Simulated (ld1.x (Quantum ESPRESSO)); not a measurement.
Pseudopotential generation for vanadium: RRKJ, LDA (PZ), scalar-relativistic.

The input file (ld1.x (Quantum ESPRESSO) 7.5):

```
&input
   title='V', zed=23., rel=1, dft='PZ', iswitch=3,
   config='[Ar] 3d3 4s2 4p0',
   nld=3, rlderiv=2.30, eminld=-7.0, emaxld=5.0, deld=0.02
 /
 &inputp
   pseudotype=2, tm=.false., rho0=0.005, lloc=-1, rcloc=1.95,
   nlcc=.true., new_core_ps=.true.,
   file_pseudopw='V.UPF', file_wfcaegen='ae.wfc', file_wfcncgen='nc.wfc', file_beta='beta', file_chi='chi'
 /
3
3S  1  0   2.00   0.00  1.25  1.25  0.0
3P  2  1   6.00   0.00  1.70  1.70  0.0
3D  3  2   3.00   0.00  2.10  2.10  0.0
 &test
   configts(1)='3s2 3p6 3d3 4s2 4p0'
 /
```

Command:

```bash
ld1.x < V.in > V.out
```

The program printed (shortened: banner, matrices, multipoles, cross overlaps and the repeated all-electron block are left out):

```
Program LD1 v.7.5
     --------------------------- All-electron run ----------------------------

     V
     scalar relativistic calculation

     atomic number is 23.00
     dft =PZ   lsd =0 sic =0 latt =0  beta=0.20 tr2=1.0E-14
     Exchange-correlation= PZ
                           (   1   1   0   0   0   0   0)
     mesh =1181 r(mesh) = 100.93793 a.u. xmin = -7.00 dx = 0.01250
     1 Ry =  13.60569312 eV, c = 137.03599908

     n l     nl                  e(Ry)          e(Ha)          e(eV)
     1 0     1S 1( 2.00)      -393.3037      -196.6518     -5351.1689
     2 0     2S 1( 2.00)       -44.1790       -22.0895      -601.0860
     2 1     2P 1( 6.00)       -36.9577       -18.4788      -502.8345
     3 0     3S 1( 2.00)        -5.1322        -2.5661       -69.8273
     3 1     3P 1( 6.00)        -3.2306        -1.6153       -43.9546
     3 2     3D 1( 3.00)        -0.3954        -0.1977        -5.3801
     4 0     4S 1( 2.00)        -0.3567        -0.1783        -4.8529
     4 1     4P 1( 0.00)        -0.1125        -0.0562        -1.5301

     final scf error:  4.9E-16 reached in  27 iterations

     Etot =   -1894.116398 Ry,    -947.058199 Ha,  -25770.766454 eV

     Ekin =    1910.647897 Ry,     955.323949 Ha,   25995.688953 eV
     Encl =   -4512.265327 Ry,   -2256.132663 Ha,  -61392.497328 eV
     Eh   =     793.743503 Ry,     396.871751 Ha,   10799.430514 eV
     Exc  =     -86.242471 Ry,     -43.121235 Ha,   -1173.388593 eV

     normalization and overlap integrals

     s(1S/1S) =  1.000000  <r> =   0.0666  <r2> =    0.0060  r(max) =   0.0435
     s(2S/2S) =  1.000000  <r> =   0.3091  <r2> =    0.1129  r(max) =   0.2565
     s(2P/2P) =  1.000000  <r> =   0.2745  <r2> =    0.0929  r(max) =   0.2074
     s(3S/3S) =  1.000000  <r> =   0.9504  <r2> =    1.0435  r(max) =   0.8204
     s(3P/3P) =  1.000000  <r> =   1.0180  <r2> =    1.2241  r(max) =   0.8411
     s(3D/3D) =  1.000000  <r> =   1.4464  <r2> =    2.8383  r(max) =   0.8843
     s(4S/4S) =  1.000000  <r> =   3.3220  <r2> =   12.7668  r(max) =   2.7237
     s(4P/4P) =  1.000000  <r> =   4.6184  <r2> =   25.2147  r(max) =   3.6310

     ------------------------ End of All-electron run ------------------------

     --------------------- Generating NC pseudopotential ---------------------

      Generating local potential from pseudized AE potential:
      Matching radius rcloc =   1.9500

      Local pseudo, rcloc= 1.944 Estimated cut-off energy=     6.50 Ry

      Computing core charge for nlcc:

       r > 0.49 : true rho core
      Core charge pseudized with two Bessel functions
      Integrated core pseudo-charge :   8.40

      Wfc   3S  rcut= 1.239  Estimated cut-off energy=       33.12 Ry
      Using 4 Bessel functions for this wfc, rho(0) = 0.005
      This function has    0 nodes for 0 < r <    1.239

      Wfc   3P  rcut= 1.715  Estimated cut-off energy=       62.34 Ry
      This function has    0 nodes for 0 < r <    1.715

      Wfc   3D  rcut= 2.095  Estimated cut-off energy=       53.50 Ry
      This function has    0 nodes for 0 < r <    2.095

     ------------------- End of pseudopotential generation -------------------

     Computing logarithmic derivative in   2.30084
     Computing logarithmic derivative in   2.30084
     Computing the partial wave expansion
     R is outside the sphere for l=    0 j= 0.00
     R is outside the sphere for l=    1 j= 0.00
     R is outside the sphere for l=    2 j= 0.00

     ---------------------- Testing the pseudopotential ----------------------

     V
     scalar relativistic calculation

     atomic number is 23.00   valence charge is 13.00
     dft =PZ   lsd =0 sic =0 latt =0  beta=0.20 tr2=1.0E-14
     mesh =1181 r(mesh) = 100.93793 xmin = -7.00 dx = 0.01250

     n l     nl             e AE (Ry)        e PS (Ry)    De AE-PS (Ry)
     1 0     3S   1( 2.00)       -5.13221       -5.13221       -0.00000
     2 1     3P   1( 6.00)       -3.23060       -3.23060       -0.00000
     3 2     3D   1( 3.00)       -0.39543       -0.39543        0.00000
     2 0     4S   1( 2.00)       -0.35668       -0.37147        0.01479  !
     3 1     4P   1( 0.00)       -0.11246       -0.10780       -0.00465

     eps = 4.0E-15  iter = 16

     Etot =   -1894.116398 Ry,    -947.058199 Ha,  -25770.766454 eV
     Etotps =  -166.669385 Ry,     -83.334693 Ha,   -2267.652507 eV

     Ekin =      57.429590 Ry,      28.714795 Ha,     781.369371 eV
     Encl =    -261.586058 Ry,    -130.793029 Ha,   -3559.059624 eV
     Ehrt =     113.530701 Ry,      56.765351 Ha,    1544.663884 eV
     Ecxc =     -43.993503 Ry,     -21.996751 Ha,    -598.562100 eV
     (Ecc =     -25.840655 Ry,     -12.920327 Ha,    -351.580018 eV)
     Epseu=     -32.050116 Ry,     -16.025058 Ha,    -436.064038 eV

     ---------------------- End of pseudopotential test ----------------------
```

ld1.x takes every shell without a wave as core, so the model core holds the 4s electrons as well and exchange and correlation see them twice. This cancels in the reference configuration, but the file is broken for other ones, and its errors say nothing about a proper core correction.

Generation and configuration tests took about 2.7 s on one core of a shared server CPU.

Transferability test of the new file with ld1.x, input:

```
&input
   title='V', zed=23., rel=1, dft='PZ', iswitch=2,
   config='[Ar] 3d3 4s2 4p0'
 /
 &test
   file_pseudo='V.UPF', nconf=10,
   configts(1)='3s2 3p6 3d3 4s2 4p0',
   configts(2)='3s2 3p6 3d3 4s1 4p0',
   configts(3)='3s2 3p6 3d3 4s0 4p0',
   configts(4)='3s2 3p6 3d2 4s0 4p0',
   configts(5)='3s2 3p6 3d3 4s0 4p2',
   configts(6)='3s2 3p6 3d1 4s0 4p0',
   configts(7)='3s2 3p6 3d3 4s1.5 4p0',
   configts(8)='3s2 3p6 3d2 4s2 4p1',
   configts(9)='3s2 3p6 3d3 4s2 4p0', lsdts(9)=1,
   configts(10)='3s2 3p6 3d3 4s1 4p0', lsdts(10)=1
 /
```

```bash
ld1.x < V.test.in > V.test.out
```

Pseudopotential blocks of its output, shortened (energy terms left out; the distinct warnings before each block abridged to one line each):

```
     ---------------------- Testing the pseudopotential ----------------------

     n l     nl             e AE (Ry)        e PS (Ry)    De AE-PS (Ry)
     1 0     3S   1( 2.00)       -5.13221       -5.13221       -0.00000
     2 1     3P   1( 6.00)       -3.23060       -3.23060       -0.00000
     3 2     3D   1( 3.00)       -0.39543       -0.39543        0.00000
     2 0     4S   1( 2.00)       -0.35668       -0.37146        0.01479  !
     3 1     4P   1( 0.00)       -0.11246       -0.10780       -0.00465

     eps = 2.1E-15  iter = 21

     Etot =   -1894.116398 Ry,    -947.058199 Ha,  -25770.766454 eV
     Etotps =  -166.669386 Ry,     -83.334693 Ha,   -2267.652515 eV

     ---------------------- End of pseudopotential test ----------------------

          ---------------------- Testing the pseudopotential ----------------------

     n l     nl             e AE (Ry)        e PS (Ry)    De AE-PS (Ry)
     1 0     3S   1( 2.00)       -5.69669       -5.72694        0.03025  !
     2 1     3P   1( 6.00)       -3.79539       -3.82469        0.02930  !
     3 2     3D   1( 3.00)       -0.94936       -0.97586        0.02650  !
     2 0     4S   1( 1.00)       -0.82069       -0.86924        0.04855  !
     3 1     4P   1( 0.00)       -0.51586       -0.53737        0.02151  !

     eps = 5.5E-15  iter = 18

     Etot =   -1893.532739 Ry,    -946.766369 Ha,  -25762.825365 eV
     Etotps =  -166.055288 Ry,     -83.027644 Ha,   -2259.297296 eV
     dEtot_ae =       0.583659 Ry
     dEtot_ps =       0.614097 Ry,   Delta E=      -0.030438 Ry

     ---------------------- End of pseudopotential test ----------------------

          BEWARE! Errors in PS-KS equations
     Warning: n=1, l=0 expected 0 nodes, found 1
     Warning: n=2, l=0 expected 1 nodes, found 3
     Warning: n=2, l=1 expected 0 nodes, found 1
     ---------------------- Testing the pseudopotential ----------------------

     n l     nl             e AE (Ry)        e PS (Ry)    De AE-PS (Ry)
     1 0     3S   1( 2.00)       -6.35388       -6.32570       -0.02818  !
     2 1     3P   1( 6.00)       -4.45188       -4.42267       -0.02922  !
     3 2     3D   1( 3.00)       -1.58646       -0.82091       -0.76555  !
     2 0     4S   1( 0.00)       -1.31493       -1.31493        0.00000
     3 1     4P   1( 0.00)       -0.95100       -0.95100        0.00000

     eps = 3.4E-15  iter = 34

     Etot =   -1892.463673 Ry,    -946.231837 Ha,  -25748.279986 eV
     Etotps =   -67.490793 Ry,     -33.745397 Ha,    -918.259020 eV
     dEtot_ae =       1.652725 Ry
     dEtot_ps =      99.178593 Ry,   Delta E=     -97.525868 Ry

     ---------------------- End of pseudopotential test ----------------------

          BEWARE! Errors in PS-KS equations
     ---------------------- Testing the pseudopotential ----------------------

     n l     nl             e AE (Ry)        e PS (Ry)    De AE-PS (Ry)
     1 0     3S   1( 2.00)       -7.60280       -7.52476       -0.07804  !
     2 1     3P   1( 6.00)       -5.67894       -0.97055       -4.70839  !
     3 2     3D   1( 2.00)       -2.73507       -0.18839       -2.54668  !
     2 0     4S   1( 0.00)       -2.03454       -2.03454        0.00000
     3 1     4P   1( 0.00)       -1.59207       -1.59207        0.00000

     eps = 2.6E-15  iter = 31

     Etot =   -1890.320566 Ry,    -945.160283 Ha,  -25719.121524 eV
     Etotps =   -47.090221 Ry,     -23.545111 Ha,    -640.695102 eV
     dEtot_ae =       3.795832 Ry
     dEtot_ps =     119.579164 Ry,   Delta E=    -115.783332 Ry

     ---------------------- End of pseudopotential test ----------------------

          ---------------------- Testing the pseudopotential ----------------------

     n l     nl             e AE (Ry)        e PS (Ry)    De AE-PS (Ry)
     1 0     3S   1( 2.00)       -5.33004       -5.37090        0.04086  !
     2 1     3P   1( 6.00)       -3.42810       -3.46738        0.03927  !
     3 2     3D   1( 3.00)       -0.58043       -0.61080        0.03037  !
     2 0     4S   1( 0.00)       -0.47070       -0.50368        0.03298  !
     3 1     4P   1( 2.00)       -0.20038       -0.19786       -0.00252

     eps = 6.1E-15  iter = 18

     Etot =   -1893.601921 Ry,    -946.800960 Ha,  -25763.766630 eV
     Etotps =  -166.099353 Ry,     -83.049676 Ha,   -2259.896823 eV
     dEtot_ae =       0.514478 Ry
     dEtot_ps =       0.570033 Ry,   Delta E=      -0.055555 Ry

     ---------------------- End of pseudopotential test ----------------------

          BEWARE! Errors in PS-KS equations
     ---------------------- Testing the pseudopotential ----------------------

     n l     nl             e AE (Ry)        e PS (Ry)    De AE-PS (Ry)
     1 0     3S   1( 2.00)       -9.03273      -11.36629        2.33356  !
     2 1     3P   1( 6.00)       -7.08265       -0.59340       -6.48925  !
     3 2     3D   1( 1.00)       -4.07534       -0.20247       -3.87288  !
     2 0     4S   1( 0.00)       -2.85319       -2.85319        0.00000
     3 1     4P   1( 0.00)       -2.34067       -2.34067        0.00000

     eps = 3.7E-16  iter = 32

     Etot =   -1886.929929 Ry,    -943.464965 Ha,  -25672.989564 eV
     Etotps =   -52.336120 Ry,     -26.168060 Ha,    -712.069182 eV
     dEtot_ae =       7.186469 Ry
     dEtot_ps =     114.333266 Ry,   Delta E=    -107.146797 Ry

     ---------------------- End of pseudopotential test ----------------------

          ---------------------- Testing the pseudopotential ----------------------

     n l     nl             e AE (Ry)        e PS (Ry)    De AE-PS (Ry)
     1 0     3S   1( 2.00)       -5.40106       -5.41509        0.01403  !
     2 1     3P   1( 6.00)       -3.49971       -3.51333        0.01362  !
     3 2     3D   1( 3.00)       -0.66007       -0.67251        0.01244  !
     2 0     4S   1( 1.50)       -0.58122       -0.61098        0.02976  !
     3 1     4P   1( 0.00)       -0.30525       -0.31163        0.00638  !

     eps = 9.0E-15  iter = 16

     Etot =   -1893.882671 Ry,    -946.941335 Ha,  -25767.586426 eV
     Etotps =  -166.424625 Ry,     -83.212313 Ha,   -2264.322378 eV
     dEtot_ae =       0.233728 Ry
     dEtot_ps =       0.244761 Ry,   Delta E=      -0.011033 Ry

     ---------------------- End of pseudopotential test ----------------------

          ---------------------- Testing the pseudopotential ----------------------

     n l     nl             e AE (Ry)        e PS (Ry)    De AE-PS (Ry)
     1 0     3S   1( 2.00)       -5.61805       -5.59377       -0.02427  !
     2 1     3P   1( 6.00)       -3.70005       -3.67811       -0.02195  !
     3 2     3D   1( 2.00)       -0.79771       -0.76911       -0.02860  !
     2 0     4S   1( 2.00)       -0.49212       -0.51500        0.02288  !
     3 1     4P   1( 1.00)       -0.19709       -0.18500       -0.01209  !

     eps = 4.0E-15  iter = 17

     Etot =   -1893.682039 Ry,    -946.841020 Ha,  -25764.856698 eV
     Etotps =  -166.238050 Ry,     -83.119025 Ha,   -2261.783889 eV
     dEtot_ae =       0.434359 Ry
     dEtot_ps =       0.431336 Ry,   Delta E=       0.003023 Ry

     ---------------------- End of pseudopotential test ----------------------

          ---------------------- Testing the pseudopotential ----------------------

     n l     nl             e AE (Ry)        e PS (Ry)    De AE-PS (Ry)
     1 0     3S   1( 1.00)       -5.19467       -5.18712       -0.00755  !
     2 1     3P   1( 3.00)       -3.29230       -3.28656       -0.00574  !
     3 2     3D   1( 3.00)       -0.45092       -0.45490        0.00398
     2 0     4S   1( 1.00)       -0.37587       -0.38607        0.01019  !
     3 1     4P   1( 0.00)       -0.12153       -0.11388       -0.00765  !
     1 0     3S   2( 1.00)       -5.00490       -5.00722        0.00232
     2 1     3P   2( 3.00)       -3.10670       -3.10658       -0.00013
     3 2     3D   2( 0.00)       -0.29191       -0.28413       -0.00778  !
     2 0     4S   2( 1.00)       -0.32800       -0.34612        0.01812  !
     3 1     4P   2( 0.00)       -0.10093       -0.09901       -0.00192

     eps = 5.3E-15  iter = 27

     Etot =   -1894.236068 Ry,    -947.118034 Ha,  -25772.394650 eV
     Etotps =  -166.797972 Ry,     -83.398986 Ha,   -2269.402014 eV
     dEtot_ae =      -0.119670 Ry
     dEtot_ps =      -0.128586 Ry,   Delta E=       0.008916 Ry

     ---------------------- End of pseudopotential test ----------------------

          ---------------------- Testing the pseudopotential ----------------------

     n l     nl             e AE (Ry)        e PS (Ry)    De AE-PS (Ry)
     1 0     3S   1( 1.00)       -5.76284       -5.78474        0.02190  !
     2 1     3P   1( 3.00)       -3.86089       -3.88371        0.02282  !
     3 2     3D   1( 3.00)       -1.01319       -1.04178        0.02859  !
     2 0     4S   1( 1.00)       -0.86349       -0.89976        0.03626  !
     3 1     4P   1( 0.00)       -0.54716       -0.55790        0.01073  !
     1 0     3S   2( 1.00)       -5.56227       -5.59323        0.03096  !
     2 1     3P   2( 3.00)       -3.66241       -3.69080        0.02839  !
     3 2     3D   2( 0.00)       -0.81861       -0.84450        0.02589  !
     2 0     4S   2( 0.00)       -0.71259       -0.80995        0.09736  !
     3 1     4P   2( 0.00)       -0.42972       -0.49989        0.07017  !

     eps = 4.6E-15  iter = 29

     Etot =   -1893.706881 Ry,    -946.853440 Ha,  -25765.194682 eV
     Etotps =  -166.224565 Ry,     -83.112282 Ha,   -2261.600416 eV
     dEtot_ae =       0.409518 Ry
     dEtot_ps =       0.444821 Ry,   Delta E=      -0.035303 Ry

     ---------------------- End of pseudopotential test ----------------------
```
